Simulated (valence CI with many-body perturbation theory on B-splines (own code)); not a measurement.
## Level structure of Ts84+

Method: valence CI with perturbative core correlation (CI+MBPT): five valence electrons over a frozen Dirac-Fock core [Ar] 3d10, a basis of 9 s, 9 p, 8 d, 6 f, 3 g, 1 h functions for each j, with the one-electron correlation potential Σ1, the two-electron term Σ2, the three-electron term Σ3, Breit, model QED; selected CI, second order for the rest (own B-spline code, finite nucleus).

No measured spectrum was set against this ion. As an estimate, large intervals hold to a few tenths of a per cent, small ones and those within an open d or f shell to about a per cent. Among the levels kept, up to 630 cm⁻¹ of a level comes from second order outside the variational space, and about a tenth of that is noise between levels of different J, which matters for small intervals. The start configuration was taken from a lighter ion of the sequence.

Levels 1 to 45 of 64, with energies above the lowest level, (4s^2 4p1/2^2 4p3/2) J=3/2. "Leading %" is the weight of the configuration and term that name the level; weights of strongly mixed levels are sums over their largest components and can fall short. In the jj column 3d3/2^4 stands for four electrons in 3d with j = 3/2. Lifetimes count E1, E2, E3, M1 and M2 decay at the calculated energies, and are blank where another channel may lead or the interval is too uncertain; long ones can be off by a factor of two.

| No. | Configuration | Term | J | E (eV) | Leading % | Lifetime | Leading jj |
| --- | --- | --- | --- | --- | --- | --- | --- |
| 1 | 4s²4p³ | ²P° | 3/2 | 0.0 | 50 |  | 4s^2 4p1/2^2 4p3/2 (100 %) |
| 2 | 4s²4p²4d | ²D | 3/2 | 319.5 | 44 | 11.4 ps | 4s^2 4p1/2^2 4d3/2 (100 %) |
| 3 | 4s²4p²4d | ²D | 5/2 | 545.2 | 37 | 352 fs | 4s^2 4p1/2^2 4d5/2 (100 %) |
| 4 | 4s²4p²4f | ²F° | 5/2 | 882.0 | 42 | 466 fs | 4s^2 4p1/2^2 4f5/2 (100 %) |
| 5 | 4s²4p²4f | ²F° | 7/2 | 955.4 | 38 | 1.12 ps | 4s^2 4p1/2^2 4f7/2 (100 %) |
| 6 | 4s²4p³ | ⁴S° | 3/2 | 1230.8 | 55 | 63.9 ps | 4s^2 4p1/2 4p3/2^2 (100 %) |
| 7 | 4s²4p³ | ²D° | 5/2 | 1239.6 | 100 | 34.9 ps | 4s^2 4p1/2 4p3/2^2 (100 %) |
| 8 | 4s²4p³ | ²P° | 1/2 | 1253.0 | 100 | 85.1 ps | 4s^2 4p1/2 4p3/2^2 (100 %) |
| 9 | 4s4p⁴ | ⁴P | 5/2 | 1455.0 | 66 | 106 fs | 4s 4p1/2^2 4p3/2^2 (98 %) |
| 10 | 4s4p⁴ | ²S | 1/2 | 1483.9 | 63 | 41.1 fs | 4s 4p1/2^2 4p3/2^2 (95 %) |
| 11 | 4s4p⁴ | ²P | 3/2 | 1485.3 | 49 | 21.8 fs | 4s 4p1/2^2 4p3/2^2 (91 %) |
| 12 | 4s²4p²4d | ⁴F | 5/2 | 1547.2 | 46 | 14.9 ps | 4s^2 4p1/2 4p3/2 4d3/2 (99 %) |
| 13 | 4s²4p²4d | ⁴F | 3/2 | 1549.4 | 40 | 268 fs | 4s^2 4p1/2 4p3/2 4d3/2 (98 %) |
| 14 | 4s²4p²4d | ⁴D | 1/2 | 1549.6 | 80 | 14.5 ps | 4s^2 4p1/2 4p3/2 4d3/2 (99 %) |
| 15 | 4s²4p²4d | ²G | 7/2 | 1557.3 | 58 | 38.3 ps | 4s^2 4p1/2 4p3/2 4d3/2 (100 %) |
| 16 | 4s²4p²4d | ²D | 5/2 | 1585.8 | 39 | 13.2 fs | 4s^2 4p1/2 4p3/2 4d3/2 (98 %) |
| 17 | 4s²4p²4d | ²D | 3/2 | 1590.0 | 37 | 9.01 fs | 4s^2 4p1/2 4p3/2 4d3/2 (92 %) |
| 18 | 4s²4p²4d | ²P | 1/2 | 1591.7 | 40 | 11.4 fs | 4s^2 4p1/2 4p3/2 4d3/2 (96 %) |
| 19 | 4s²4p²4d | ⁴D | 7/2 | 1757.8 | 49 | 72.3 ps | 4s^2 4p1/2 4p3/2 4d5/2 (100 %) |
| 20 | 4s²4p²4d | ²G | 9/2 | 1768.2 | 66 | 185 ps | 4s^2 4p1/2 4p3/2 4d5/2 (100 %) |
| 21 | 4s4p³4d | ⁴D° | 5/2 | 1770.9 | 29 | 2.73 ps | 4s 4p1/2^2 4p3/2 4d3/2 (99 %) |
| 22 | 4s4p³4d | ⁴D° | 3/2 | 1771.8 | 30 | 482 fs | 4s 4p1/2^2 4p3/2 4d3/2 (99 %) |
| 23 | 4s²4p²4d | ²P | 3/2 | 1771.8 | 49 | 473 fs | 4s^2 4p1/2 4p3/2 4d5/2 (99 %) |
| 24 | 4s4p³4d | ⁴P° | 1/2 | 1772.8 | 48 | 4.88 ps | 4s 4p1/2^2 4p3/2 4d3/2 (99 %) |
| 25 | 4s²4p²4d | ²F | 5/2 | 1775.5 | 39 | 495 fs | 4s^2 4p1/2 4p3/2 4d5/2 (100 %) |
| 26 | 4s4p³4d | ²F° | 7/2 | 1781.7 | 28 | 3.18 ps | 4s 4p1/2^2 4p3/2 4d3/2 (99 %) |
| 27 | 4s²4p²4d | ⁴P | 5/2 | 1791.3 | 43 | 177 fs | 4s^2 4p1/2 4p3/2 4d5/2 (99 %) |
| 28 | 4s²4p²4d | ²F | 7/2 | 1795.4 | 69 | 204 fs | 4s^2 4p1/2 4p3/2 4d5/2 (99 %) |
| 29 | 4s4p³4d | ²D° | 3/2 | 1798.7 | 35 | 39.7 fs | 4s 4p1/2^2 4p3/2 4d3/2 (94 %) |
| 30 | 4s²4p²4d | ²D | 3/2 | 1800.4 | 60 | 304 fs | 4s^2 4p1/2 4p3/2 4d5/2 (100 %) |
| 31 | 4s²4p²4d | ²P | 1/2 | 1802.0 | 55 | 257 fs | 4s^2 4p1/2 4p3/2 4d5/2 (99 %) |
| 32 | 4s4p³4d | ²F° | 5/2 | 1805.6 | 37 | 21.1 fs | 4s 4p1/2^2 4p3/2 4d3/2 (97 %) |
| 33 | 4s4p³4d | ⁴D° | 1/2 | 1807.8 | 44 | 25.6 fs | 4s 4p1/2^2 4p3/2 4d3/2 (96 %) |
| 34 | 4s²4p4d² | ⁴G° | 5/2 | 1873.7 | 48 | 34.3 fs | 4s^2 4p1/2 4d3/2^2 (96 %) |
| 35 | 4s²4p4d² | ²P° | 1/2 | 1909.6 | 49 | 13.8 fs | 4s^2 4p1/2 4d3/2^2 (96 %) |
| 36 | 4s²4p4d² | ²D° | 3/2 | 1917.8 | 41 | 7.24 fs | 4s^2 4p1/2 4d3/2^2 (94 %) |
| 37 | 4s4p³4d | ⁴F° | 9/2 | 1978.2 | 52 | 11.3 ps | 4s 4p1/2^2 4p3/2 4d5/2 (99 %) |
| 38 | 4s4p³4d | ²D° | 5/2 | 1996.9 | 30 | 115 fs | 4s 4p1/2^2 4p3/2 4d5/2 (98 %) |
| 39 | 4s4p³4d | ²F° | 7/2 | 2005.5 | 31 | 176 fs | 4s 4p1/2^2 4p3/2 4d5/2 (97 %) |
| 40 | 4s4p³4d | ²D° | 3/2 | 2008.7 | 37 | 138 fs | 4s 4p1/2^2 4p3/2 4d5/2 (97 %) |
| 41 | 4s4p³4d | ⁴D° | 7/2 | 2016.8 | 34 | 31.1 fs | 4s 4p1/2^2 4p3/2 4d5/2 (94 %) |
| 42 | 4s4p³4d | ²P° | 1/2 | 2028.5 | 50 | 286 fs | 4s 4p1/2^2 4p3/2 4d5/2 (98 %) |
| 43 | 4s4p³4d | ²P° | 3/2 | 2032.0 | 33 | 31.9 fs | 4s 4p1/2^2 4p3/2 4d5/2 (94 %) |
| 44 | 4s4p³4d | ²D° | 5/2 | 2036.6 | 36 | 33.1 fs | 4s 4p1/2^2 4p3/2 4d5/2 (94 %) |
| 45 | 4s²4p4d² | ⁴G° | 7/2 | 2087.0 | 40 | 686 fs | 4s^2 4p1/2 4d3/2 4d5/2 (80 %) |

The ionisation energy to 4s²4p² ³P0 of the next ion comes out as 7410.7 eV. All 64 levels together are meant to be complete up to 2173.9 eV.

The run behind this needed 5.6 min of wall time on one thread of Intel Xeon Platinum 8259CL (Skylake/Cascade Lake). The host was shared, so the time is rough.
